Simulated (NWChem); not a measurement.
Species: InNH6O; SMILES of its parts N.[OH][InH2]

```xyz
9

In    -0.3065     0.3764     0.0259
H     -1.0419     0.6301     1.5690
H     -0.8854     0.7892    -1.5558
O      1.7411     0.1605     0.1538
H      2.2548     0.6988    -0.4555
N      0.0381    -1.9537    -0.0109
H     -0.1777    -2.4916    -0.8479
H     -0.2102    -2.5084     0.8062
H      1.0484    -1.7426     0.0108
```
Atoms are numbered in this order, from 1.

Level: PBE0/def2-SVP with def2 effective core potentials on In (NWChem), optimised geometry, unscaled harmonic frequencies. def2 effective core potentials on In; no spin-orbit coupling.

Problem. List the harmonic frequencies with IR intensities, and the thermochemistry.

Solution. 
```
frequency (cm⁻¹)  IR intensity (km/mol)
----------------  ---------------------
138                                67.2
204                                24.1
253                                 2.5
293                                 9.8
312                                23.8
398                                38.2
538                               140.7
564                                89.7
574                                70.0
594                                86.8
670                               163.0
740                                85.3
1127                              215.4
1598                               16.2
1652                               13.8
1772                              248.3
1796                              171.5
3369                               86.2
3590                               60.8
3661                               37.4
3921                               29.7
```

```json
{
  "zero_point_energy": "39.7 kcal/mol",
  "thermal correction to the enthalpy at 298.15 K (with zero-point energy)": "44.4 kcal/mol",
  "heat capacity Cv": "22.7 cal/(mol K)",
  "entropy at 298.15 K and 1 atm (symmetry number 1)": "79.4 cal/(mol K)"
}
```

Rigid rotor and harmonic oscillator.
